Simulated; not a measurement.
Values are calculated unless marked as measured or tabulated.
Kinetic energies: the exact non-interacting value of the Kohn-Sham orbitals and orbital-free approximations, in hartree. Species: No [Rn] 5f14 7s2; B3+ [He]; Bh [Rn] 5f14 6d5 7s2; Rn [Rn]. Level of theory: non-relativistic Kohn-Sham, exchange-only PBE, spin-polarised, spherical densities, point nucleus (a radial shooting solver on a logarithmic mesh with Libxc functionals). Every spin shell is full or empty, so the densities are truly spherical. Functionals are evaluated on that one density, not self-consistently.

functional           No      B3+       Bh       Rn
exact           32788.0  21.9356  36732.4  21865.3
Thomas-Fermi      31392   19.921    35194    20882
von Weizsacker    10691   21.936    11786   7553.0
TF + vW           42084   41.857    46980    28436
TF + vW/9         32580   22.359    36503    21722
LC94              32801   22.263    36749    21874
APBEK             32806   22.236    36753    21879
revAPBEK          32846   22.430    36797    21907
Perdew 92         32583   22.363    36506    21723
Pearson           32539   21.269    36458    21690
LKT               37552   35.417    41976    25253
PG1               36493   33.784    40809    24504
DePristo-Kress    32724   22.366    36661    21825
Ernzerhof         32640   23.168    36569    21766

Timing: 4 timed runs behind this took 0.1 to 0.53 s of wall time each, on one thread (processor not recorded).
